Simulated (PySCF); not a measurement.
# Computed structure and properties of Sm(CO3)

System: Sm(CO3) (singlet in the valence; each metal's 4f electrons, 6 of them, lie in its core potential, out of spins and levels); start: template (C2v). Method: PySCF 2.14.0, RKS PBE0, Sm lcecp-0-SVP with ECP52, O def2-SVP, C def2-SVP; non-relativistic Hamiltonian with scalar-relativistic core potentials where named; density fitting; no spin-orbit coupling.

Input of the relaxation:

```python
mol = gto.M(atom='''
Sm     0.00000     0.00000    -0.86900
O      1.10000    -0.00000     1.55020
O     -1.10000     0.00000     1.55020
C      0.00000     0.00000     2.23020
O      0.00000     0.00000     3.48020''',
    basis={'Sm': 'lcecp-0-SVP', 'O': 'def2-SVP', 'C': 'def2-SVP'},
    ecp={'Sm': 'lcecp-0-SVP'},
    charge=0, spin=0)
mf = dft.RKS(mol, xc='PBE0')
mf.grids.atom_grid = (50, 194)  # f atoms: unpruned, at least (60, 302)
mf = mf.density_fit()  # fitting sets: Sm AutoAux, O def2-universal-JKFIT, C def2-universal-JKFIT
mf.conv_tol = 1e-08; mf.max_cycle = 55
mf.kernel(dm0)  # dm0: converged density of the start geometry
# quasi-Newton relaxation in Cartesian coordinates to a largest gradient under 0.00045 Eh/bohr, steps kept in the point group
```

Run from Python with OMP_NUM_THREADS=2; the lines above give its settings. Where DIIS fails, smearing, a level shift and second-order steps follow.
It took 51 s on 2 threads of Arm Neoverse V1, with other jobs on the host, from the converged density of the start.

Course of the relaxation:

```json
{"step": "0", "energy above end (eV)": "1.6789", "largest force component within the symmetry (eV/Å)": "4.536"}
{"step": "1", "energy above end (eV)": "0.9108", "largest force component within the symmetry (eV/Å)": "4.219"}
{"step": "2", "energy above end (eV)": "0.0902", "largest force component within the symmetry (eV/Å)": "3.406"}
{"step": "3", "energy above end (eV)": "0.0194", "largest force component within the symmetry (eV/Å)": "0.955"}
{"step": "4", "energy above end (eV)": "0.0015", "largest force component within the symmetry (eV/Å)": "0.250"}
{"step": "5", "energy above end (eV)": "0.0001", "largest force component within the symmetry (eV/Å)": "0.093"}
{"step": "6", "energy above end (eV)": "0.0000", "largest force component within the symmetry (eV/Å)": "0.044"}
{"step": "7", "energy above end (eV)": "0.0000", "largest force component within the symmetry (eV/Å)": "0.001"}
```

Relaxed geometry (C2v):

```xyz
5

Sm    0.0000    0.0000   -0.4853
O     1.1106    0.0000    1.4243
O    -1.1106    0.0000    1.4243
C     0.0000    0.0000    2.1871
O     0.0000    0.0000    3.3914
```

| contact | Å |
| --- | --- |
| Sm1–O2 (CO3) | 2.209 |

On the finer grid (75, 302):

| Item | Value |
| --- | --- |
| HOMO | not given (4f levels lie in the core) |
| LUMO | not given (4f levels lie in the core) |
| Dipole about the centre of mass | 13.36 D |
| Set of Mulliken populations of Sm1 outside the core potential | s 2.16, p 6.08, d 0.76, f 0.04 |
| D3(BJ) dispersion energy (not in the energies) | -0.083 eV |

```tsv
atom	Mulliken (e)	Löwdin (e)	spin (e)
Sm1	0.96	0.88	0.00
O2	-0.55	-0.36	0.00
O3	-0.55	-0.36	0.00
C4	0.42	0.05	0.00
O5	-0.29	-0.22	0.00
```

The 4f levels lie in the core potential and are missing. Their spin isn't counted.

On the grid (50, 194), as all that follows. Harmonic modes: a minimum; lowest 103 cm⁻¹ (negative: unstable), highest 1869 cm⁻¹, zero-point energy 0.440 eV.

Rigid scan of CO3 along the line from its metal:

(distance to the donors' midpoint (Å), energy (eV)): (1.61, 1.362), (1.71, 0.542), (1.81, 0.122), (1.91, 0.000), (2.01, 0.097), (2.11, 0.351), (2.21, 0.713), (2.36, 1.376)

One start shape was tried, so this needn't be the lowest isomer.

An lcecp potential fixes the number of 4f electrons, so in runs with it no electron can move into or out of that shell.
